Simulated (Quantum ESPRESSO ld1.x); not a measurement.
Values are calculated unless marked as measured or tabulated.
Species: Po+. Configuration: [Hg] 6p2 6d1 (not the ground configuration). Code: ld1.x of Quantum ESPRESSO 7.5. Model: Dirac Kohn-Sham, revPBE, spin-unpolarised, spherical densities, point nucleus; open shells fill j = l - 1/2 first.

Unscreened Slater integrals over Kohn-Sham orbitals (eV). Large and small components are both included. Empty in this configuration: 6d5/2, 6p3/2.

integral,value
"F0(6d5/2,6d5/2)",5.0972
"F2(6d5/2,6d5/2)",2.6661
"F4(6d5/2,6d5/2)",1.7483
"F0(6d5/2,6d3/2)",5.1763
"F2(6d5/2,6d3/2)",2.7021
"G2(6d5/2,6d3/2)",2.6995
"G4(6d5/2,6d3/2)",1.7694
"F0(6d5/2,6p3/2)",6.2135
"F2(6d5/2,6p3/2)",2.5536
"G1(6d5/2,6p3/2)",2.4750
"G3(6d5/2,6p3/2)",1.5335
"F0(6d5/2,6p1/2)",6.3259
"G3(6d5/2,6p1/2)",1.1861
"F0(6d5/2,6s1/2)",6.4490
"G2(6d5/2,6s1/2)",0.86402
"F0(6d3/2,6d3/2)",5.2602
"F2(6d3/2,6d3/2)",2.7451
"F0(6d3/2,6p3/2)",6.3806
"F2(6d3/2,6p3/2)",2.7020
"G1(6d3/2,6p3/2)",2.7368
"G3(6d3/2,6p3/2)",1.6885
"F0(6d3/2,6p1/2)",6.5057
"G1(6d3/2,6p1/2)",2.1275
"F0(6d3/2,6s1/2)",6.6427
"G2(6d3/2,6s1/2)",1.0171
"F0(6p3/2,6p3/2)",9.2531
"F2(6p3/2,6p3/2)",5.0193
"F0(6p3/2,6p1/2)",9.7593
"G2(6p3/2,6p1/2)",5.1137
"F0(6p3/2,6s1/2)",10.377
"G1(6p3/2,6s1/2)",6.0796
"F0(6p1/2,6p1/2)",10.393
"F0(6p1/2,6s1/2)",11.192
"G1(6p1/2,6s1/2)",7.4794
"F0(6s1/2,6s1/2)",12.268

Run time: the run behind this took 0.88 s (wall time) on one thread (processor not recorded).
